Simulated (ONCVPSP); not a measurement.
## Configuration tests for Np (Z = 93) (ONCV)

- Element: Np
- Generator: ONCVPSP 4.0.1
- Type: optimised norm-conserving Vanderbilt (ONCV)
- Functional: LDA (Perdew-Zunger)
- Relativity: scalar-relativistic
- Frozen core: [Xe] 4f14 5d10 6s2
- Valence charge: 13
- Reference configuration: 5f4 6p6 6d1 7s1.5 (charge +0.5)
- Partial waves: 7s: rc 3.50 bohr, ncon 4, nbas 8, qcut 1.8 1/bohr, 1 projector; 6p: rc 2.50 bohr, ncon 3, nbas 7, qcut 5.9 1/bohr, 2 projectors, debl 3.7 Ha; 6d: rc 4.00 bohr, ncon 5, nbas 9, qcut 4.7 1/bohr, 2 projectors, debl 3.9 Ha; 5f: rc 1.75 bohr, ncon 4, nbas 9, qcut 9.4 1/bohr, 3 projectors, debl 2.1 Ha
- Local potential: polynomial inside 1.45 bohr (lpopt 5, dvloc0 0 Ha)
- Core correction: Teter function, fcfact 5, rcfact 1.55

Energies are relative to the spin-unpolarised reference configuration 5f4 6p6 6d1 7s1.5; without spin polarisation the order of configurations can differ from experiment.

```
valence configuration  charge  ΔE all-electron (eV)  error AE − PS (meV)
      5f4 6p6 6d1 7s1      +1                 4.181                 -3.3
      5f4 6p6 6d1 7s0      +2                16.738                  -23
      5f4 6p5 6d1 7s2      +1                25.733                 -134
```

Task: What are ΔE and the potential's error for 5f4 6p6 6d1 7s2?

Result: ΔE = -2.867 eV all-electron; the error (AE − PS) is +1.1 meV.

Note: ghosts flagged at negative energy: s at -226.4 eV, s at -31.1 eV; GHOST(+) flagged for p at 100.6 eV, d at 158.0 eV. A true bound ghost makes a file unfit for plane-wave use.

Cost: the ONCVPSP run behind this needed 5.1 s (wall time) on one thread (processor not recorded).
